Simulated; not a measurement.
C2H6AlN (`CC#[N+][AlH3-]`), relaxed with RKS PBE0-D4/def2-TZVP in the Gaussian-basis code of the program from a PBE-D4/def2-SVP geometry. The force threshold is 0.005 eV/Å; the program also tests the step.

Charge 0, multiplicity 1.

Start:

```xyz
10

C     0.470    1.581   -1.497
C     0.165    0.555   -0.521
N    -0.080   -0.272    0.264
Al   -0.509   -1.715    1.624
H     1.429    1.351   -2.003
H     0.553    2.567   -0.999
H    -0.334    1.630   -2.259
H    -0.832   -0.782    2.901
H     0.898   -2.505    1.614
H    -1.759   -2.410    0.875
```

```
step  energy (eV)  largest force (eV/Å)  largest move (Å)
   1  -10252.1323                 1.860             0.000
   2  -10252.1824                 0.173             0.026
   3  -10252.1839                 0.009             0.005
   4  -10252.1839                 0.006             0.001
   5  -10252.1839                 0.003             0.002
```

End:

```xyz
10

C     0.467    1.571   -1.487
C     0.163    0.549   -0.517
N    -0.078   -0.262    0.252
Al   -0.505   -1.701    1.610
H     1.414    1.341   -1.978
H     0.544    2.539   -0.990
H    -0.326    1.612   -2.236
H    -0.822   -0.774    2.876
H     0.889   -2.485    1.599
H    -1.746   -2.389    0.870
```

Run time 11 s (2 threads of a server CPU on a shared host); peak host memory 0.38 GiB.

Hardware used for the timed runs behind this: 2 threads of AMD EPYC 7R13. The machines were shared, and the program was a development build.
